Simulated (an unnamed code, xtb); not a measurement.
Relative energy of two isomers of C3H5ClN2Si

Structure I: `[SiH3]n1ccnc1Cl`, a singlet. Structure II: `[SiH3]n1cnc(Cl)c1`, a singlet. Both are isolated molecules in the gas phase, relaxed with r2SCAN-D4/def2-SVP.

I (Å):

```csv
atom,x (Å),y (Å),z (Å)
C,0.3162,0.1687,0.4023
C,1.3826,0.9240,-0.0236
C,1.0246,-0.4858,-1.5601
Cl,1.0781,-1.4260,-3.0018
N,0.0735,-0.7640,-0.6060
N,1.8175,0.5004,-1.2598
Si,-1.1820,-2.0368,-0.6616
H,-0.5365,-3.3724,-0.7472
H,-2.0749,-1.8073,-1.8268
H,-1.9235,-1.8831,0.6178
H,-0.2872,0.1987,1.3077
H,1.8661,1.7539,0.4914
```

II (Å):

| atom | x (Å) | y (Å) | z (Å) |
| --- | --- | --- | --- |
| C | 0.8024 | -1.6673 | -1.2893 |
| C | 1.4471 | 0.2982 | -1.7407 |
| C | 0.4595 | 0.4527 | -0.7915 |
| Cl | 2.3455 | 1.5590 | -2.4906 |
| N | 0.0373 | -0.8374 | -0.4963 |
| N | 1.6535 | -1.0118 | -2.0431 |
| Si | -1.2256 | -1.3208 | 0.6658 |
| H | -1.2818 | -2.8033 | 0.5869 |
| H | -2.5207 | -0.7049 | 0.2693 |
| H | -0.8429 | -0.8628 | 2.0288 |
| H | 0.6850 | -2.7522 | -1.2663 |
| H | 0.0397 | 1.3393 | -0.3214 |

Energies in hartree; the thermal terms are from GFN2-xTB frequencies at re-optimised GFN2-xTB minima (ideal gas, soft modes damped towards free rotors, one conformer each, 298.15 K, 1 atm) and include the zero-point energy:

|  | I | II |
| --- | --- | --- |
| E, CCSD(T)/def2-SVP | −974.472438 | −974.470687 |
| E, MP2/def2-SVP | −974.387969 | −974.386176 |
| E, MP2/def2-TZVPP | −975.141067 | −975.140371 |
| zero-point energy | 0.074196 | 0.073912 |
| H(298 K) − E | 0.082606 | 0.082508 |
| G(298 K) − E | 0.041877 | 0.041057 |

Correct the CCSD(T) difference for the basis set by the MP2 change, then work out ΔE, ΔE₀, ΔH and ΔG for I → II in kJ/mol (1 Eh = 2625.50 kJ/mol) and the equilibrium ratio [II]/[I].

1. Differences II − I: CCSD(T) +0.001751, MP2 in the small set +0.001793, MP2 in the large set +0.000696 Eh.
2. ΔE = +0.001751 + (+0.000696 − (+0.001793)) = +0.000654 Eh = +1.72 kJ/mol.
3. ΔE₀ = ΔE + ΔZPE = +0.000654 + (−0.000284) Eh = +0.97 kJ/mol.
4. ΔH = ΔE + (−0.000098) Eh = +1.46 kJ/mol.
5. ΔG = ΔE + (−0.000820) Eh = −0.44 kJ/mol, so ΔS = (ΔH − ΔG)/T = +6.4 J/(mol K).
6. kT = 0.9442 mEh, so K = [II]/[I] = exp(−ΔG/kT) = exp(+0.18) ≈ 1.2.

The two are too close for this level to say which is favoured. An error of 4 kJ/mol in ΔG would change K by a factor of 5. Mirror images and further conformers aren't counted.

As drawn, both hold the same kinds of bond in the same numbers.

Other levels gave ΔE = +8.4 (GFN2-xTB); −7.3 (HF/STO-3G, GFN2-xTB geometries); +2.9 (r2SCAN-D4/def2-SVP//GFN2-xTB); +4.9 (r2SCAN-D4/def2-SVP); +2.3 (HF/def2-SVP); +4.7 (MP2/def2-SVP); +4.6 (CCSD(T)/def2-SVP) kJ/mol. The correlated steps freeze 15 core orbitals. Programs: unnamed code, xtb 6.7.1.

Wall time of the runs with 12 atoms in the input: unnamed code (10 runs), 1.3 to 77 s each. They ran on 2 threads of AMD EPYC (Zen 3). The hosts were shared with other jobs. The unnamed code was a development build.
